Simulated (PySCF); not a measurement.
Computed with core-valence-separated Tamm–Dancoff BHandHLYP/aug-pcX-1 (pcseg-1 on H) in PySCF, non-relativistic, gas phase, PBE0-D3(BJ)/def2-SVP geometry. BHandHLYP without relativity tends to put these K edges a few eV too low, so spacings mean more than positions.

Main lines of an unknown, eV (oscillator strength): C K: 285.6 (0.013), 285.8 (0.021), 285.8 (0.068), 286.1 (0.020), 286.2 (0.110). Listed: the first five lines at most of each edge with a tenth or more of its strongest line's intensity; roots within 0.03 eV on the same or equivalent atoms are summed. Only the lowest roots were sought, and the top ones are left out.

Question: Which candidate gives them?
A. `C1[C@H]2[C@@H]3[C@H]2[C@@H]2[C@H]1[C@H]32`
B. `C#CC(=C)CC=C`
C. `Cc1ccccc1`
D. `C[C@@]12C=C[C@H]3[C@@H]1[C@H]32`

Answer: A. 

- `C1[C@H]2[C@@H]3[C@H]2[C@@H]2[C@H]1[C@H]32`: C K: 285.6 (0.013), 285.8 (0.021), 285.8 (0.068), 286.1 (0.020), 286.2 (0.110). First C line listed at 285.6 eV, hole on the ring CH2 carbon.
- `Cc1ccccc1`: C K: 283.0 (0.037), 283.0 (0.086), 283.1 (0.030), 283.1 (0.118), 283.2 (0.097). First C line listed at 283.0 eV, hole on the aromatic CH carbon (1s→π*).
- `C[C@@]12C=C[C@H]3[C@@H]1[C@H]32`: C K: 282.6 (0.055), 282.7 (0.058), 285.4 (0.009), 285.5 (0.067), 285.7 (0.031). First C line listed at 282.6 eV, hole on the alkene CH carbon (1s→π*).
- `C#CC(=C)CC=C`: C K: 282.2 (0.058), 282.6 (0.056), 282.7 (0.065), 283.1 (0.051), 283.2 (0.056). First C line listed at 282.2 eV, hole on the terminal =CH2 carbon (1s→π*).

One conformer each; other structures than these candidates weren't tested.

Cost: 4 timed runs behind this (inputs of 15 atoms) needed 28 to 86 s of wall time each, on one thread of Intel Xeon Platinum 8488C (where recorded). Some hosts were shared, so the times are rough.
